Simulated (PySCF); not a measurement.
Cards and structures have been mixed up. Pair them.

Structures:
1. `[O+]#[C-]->[Pt](<-[C-]#[O+])(<-[C-]#[O+])<-[C-]#[S+]`
2. `C=Cc1ccc2c(c1)CC2`
3. `CCB(Cl)Cl`
4. `C=[CH][In]([Cl])[Cl]`

Card P (geometry PBE0-D3(BJ)/def2-SVP):
- Rotational constants A, B, C: 1.858, 1.564, 0.888 GHz
- Static isotropic polarisability (wB97X-D/def2-SVPD): 87.9 au
- 13C chemical shifts (computed TMS as zero) by class (GIAO KT2/pcSseg-1 (def2-TZVP on In)): 138.9 (1 C), 135.4 (1 C) ppm
- Vertical ionisation energy (ΔSCF wB97X-D/def2-SVPD): 10.72 eV
- Lowest triplet excitation (Tamm–Dancoff) (TDA wB97X-D/def2-SVPD): 4.43 eV
- Dipole moment (wB97X-D/def2-SVPD): 4.03 D
- Lowest singlet excitation (TDDFT wB97X-D/def2-SVPD): 5.77 eV (215 nm, f = 0.021)

Card Q (geometry PBE0-D3(BJ)/def2-SVP):
- Rotational constants A, B, C: 3.317, 0.913, 0.723 GHz
- Static isotropic polarisability (wB97X-D/def2-SVPD): 120.2 au
- 13C chemical shifts (computed TMS as zero) by class (GIAO PBE0/pcSseg-1): 150.7 (1 C), 150.1 (1 C), 146.0 (1 C), 140.5 (1 C), 135.5 (1 C), 127.8 (1 C), 121.3 (1 C), 116.9 (1 C), 30.8 (1 C), 30.6 (1 C) ppm
- Strongest line among the 10 lowest singlet transitions (TDDFT wB97X-D/def2-SVPD): S4 at 6.51 eV (191 nm, f = 0.569)
- Dipole moment (wB97X-D/def2-SVPD): 0.83 D
- Lowest singlet excitation (TDDFT wB97X-D/def2-SVPD): 4.80 eV (258 nm, f = 0.227)

Card R (geometry PBE0-D3(BJ)/def2-SVP):
* Rotational constants A, B, C: 2.844, 2.634, 1.502 GHz
* Static isotropic polarisability (wB97X-D/def2-SVPD): 65.3 au
* Strongest line among the 10 lowest singlet transitions (TDDFT wB97X-D/def2-SVPD): S3 at 7.27 eV (171 nm, f = 0.127)
* Isotropic shieldings of nuclei other than C and H, by class (GIAO B3LYP/pcSseg-1): 29 (1 B), 659 (2 Cl) ppm
* Lowest triplet excitation (Tamm–Dancoff) (TDA wB97X-D/def2-SVPD): 5.68 eV
* 13C chemical shifts (computed TMS as zero) by class (GIAO B3LYP/pcSseg-1): 25.5 (1 C), 11.6 (1 C) ppm

Card S (geometry PBE0-D3(BJ)/def2-SVP):
- Rotational constants A, B, C: 0.946, 0.664, 0.659 GHz
- Static isotropic polarisability (wB97X-D/def2-SVPD): 123.2 au
- Dipole moment (wB97X-D/def2-SVPD): 0.67 D
- 13C chemical shifts (computed TMS as zero) by class (GIAO KT2/pcSseg-1 (def2-TZVP on Pt)): 299.4 (1 C), 184.1 (3 C) ppm
- Strongest line among the 10 lowest singlet transitions (TDDFT wB97X-D/def2-SVPD): S9 at 5.15 eV (241 nm, f = 0.211)

Each SMILES stands for a single optimised conformer of the isolated species (atoms past krypton carry core potentials, spin–orbit coupling is left out); the electronic structure was computed with PySCF and density fitting. NMR classes are plain means over equivalent atoms (diastereotopic ones count apart unless rotation or inversion swaps them), as if these changed places fast.

Task: Which card belongs to which structure?

Result: P = 4, Q = 2, R = 3, S = 1. What ties each card to its structure:
- 1 (card S), C4O3PtS, monoisotopic mass 322.9 u, 9 heavy atoms: 4 C in 2 classes; the least shielded carbon (299.4 ppm) is a carbon bonded to Pt and S; a nearly prolate symmetric top with C = 0.659 GHz, the lowest such constant on the cards; polarisability 123.2 au for 142 electrons, the largest shown; dipole 0.67 D. NMR values of atoms bound to Pt lack the spin–orbit term that these neighbours bring.
- 2 (card Q), C10H10, monoisotopic mass 130.1 u, 10 heavy atoms: 10 C in 10 classes; the least shielded carbon (150.7 ppm) is a substituted aromatic carbon; an asymmetric top with C = 0.723 GHz; polarisability 120.2 au for 70 electrons; dipole 0.83 D.
- 3 (card R), C2H5BCl2, monoisotopic mass 110.0 u, 5 heavy atoms: 2 C in 2 classes; the least shielded carbon (25.5 ppm) is a carbon bonded to B, C and 2 H; an asymmetric top with C = 1.502 GHz, the highest such constant on the cards; polarisability 65.3 au for 56 electrons, the smallest shown.
- 4 (card P), C2H3Cl2In, monoisotopic mass 211.9 u, 5 heavy atoms: 2 C in 2 classes; the least shielded carbon (138.9 ppm) is a carbon bonded to C, In and H; an asymmetric top with C = 0.888 GHz; polarisability 87.9 au for 98 electrons; dipole 4.03 D. NMR values of atoms bound to In lack the spin–orbit term that these neighbours bring.

Wall time of the runs: KT2/pcSseg-1 In:def2-TZVP NMR shielding (8 atoms), 14 s; B3LYP/pcSseg-1 NMR shielding (10 atoms), 19 s; KT2/pcSseg-1 Pt:def2-TZVP NMR shielding (9 atoms), 23 s; PBE0/pcSseg-1 NMR shielding (20 atoms), 66 s; PBE0-D3(BJ)/def2-SVP geometry optimisation (4 runs, 8 to 20 atoms), 39 s to 2.4 min each; TDDFT wB97X-D/def2-SVPD (4 runs, 8 to 20 atoms), 44 s to 7.7 min each. They ran on one thread of Intel Xeon 6975P-C or Intel Xeon at 2.5 GHz (where recorded). Each time covers all that its run computed. Some hosts were shared with other jobs.
